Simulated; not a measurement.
Isoelectronic series with 48 electrons, each ion in its NIST ground configuration. All-electron calculation, scalar-relativistic Kohn-Sham, PBEsol, spin-polarised, spherical densities, point nucleus; open shells are filled with parallel spins first (spin-orbit coupling, left out, can overturn this in heavy ions). Program: a radial shooting solver on a logarithmic mesh with Libxc functionals. Total energies (hartree) and mean radii <r> (bohr) (* marks an orbital that is empty in some or all of the ions):

Po36+: configuration [Kr] 4d10 4f2; E (hartree) -21466.4403; 4f down* 0.3498; 4f up 0.3494; 4d down 0.3714
Fr39+: configuration [Kr] 4d10 4f2; E (hartree) -23364.3362; 4f down* 0.3292; 4f up 0.3288; 4d down 0.3516
Th42+: configuration [Kr] 4d10 4f2; E (hartree) -25365.5446; 4f down* 0.3110; 4f up 0.3106; 4d down 0.3337
Np45+: configuration [Kr] 4d10 4f2; E (hartree) -27474.9866; 4f down* 0.2947; 4f up 0.2944; 4d down 0.3176
Cm48+: configuration [Kr] 4d10 4f2; E (hartree) -29698.3570; 4f down* 0.2802; 4f up 0.2799; 4d down 0.3029
Es51+: configuration [Kr] 4d10 4f2; E (hartree) -32042.3130; 4f down* 0.2670; 4f up 0.2667; 4d down 0.2895
No54+: configuration [Kr] 4d10 4f2; E (hartree) -34514.7310; 4f down* 0.2551; 4f up 0.2548; 4d down 0.2772

Cost: 7 timed runs behind this needed 0.28 to 0.29 s of wall time each (median 0.29 s), on one thread (processor not recorded).
